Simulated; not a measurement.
Input:

Input:
```yaml
crystal:
  periodic: [false, false, false]
  atoms:
    - {symbol: N, position_ang: [-0.00000000, -0.00000000, -2.37005482]}
    - {symbol: N, position_ang: [-0.00000000, -0.00000000, -1.28238829]}
    - {symbol: H, position_ang: [0.00000000, 0.00000000, 0.00000000]}
    - {symbol: N, position_ang: [0.00000000, 0.00000000, 1.28238829]}
    - {symbol: N, position_ang: [0.00000000, 0.00000000, 2.37005482]}
basis:
  gaussian:
    orbitals: aug-cc-pVDZ
total_charge: 1
magnetization: {spin_polarized: false}
correlation: {method: ccsd_t, electrons: outside_noble_gas}
output: {forces: true}
```

Task: Which total energy does the run end on?

Result: -218.80841 Eh (CCSD(T)/aug-cc-pVDZ). The basis has 101 functions. The run takes very roughly 40 core-seconds.

It need not be the lowest isomer of its formula.
